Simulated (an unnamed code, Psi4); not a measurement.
The unnamed-code input:
Unnamed-code input:
```yaml
crystal:
  periodic: [false, false, false]
  atoms:
    - {symbol: C, position_ang: [0.00184574, 0.00147866, 0.33702587]}
    - {symbol: H, position_ang: [0.00789083, 0.00632154, 1.44084271]}
    - {symbol: F, position_ang: [0.02727377, 1.24268325, -0.13386700]}
    - {symbol: F, position_ang: [1.06198689, -0.64643979, -0.13124532]}
    - {symbol: F, position_ang: [-1.09136790, -0.59793163, -0.11966522]}
basis:
  gaussian:
    orbitals: def2-SVP
hamiltonian:
  xc: pbe0
accuracy: high
```

Question: Write the same job for Psi4.

Answer: Several could match; the one computed here: 
```
memory 2 GB

molecule mol {
0 1
C     0.001846    0.001479    0.337026
H     0.007891    0.006322    1.440843
F     0.027274    1.242683   -0.133867
F     1.061987   -0.646440   -0.131245
F    -1.091368   -0.597932   -0.119665
}

set {
  basis def2-svp
  reference rks
  scf_type pk
  puream true
  d_convergence 1e-8
  dft_radial_points 99
  dft_spherical_points 590
}

energy('pbe0')
print_variables()
```

Both were run: the unnamed code gave -337.654088 Eh and Psi4 -337.654088 Eh, 0.000 mEh apart.
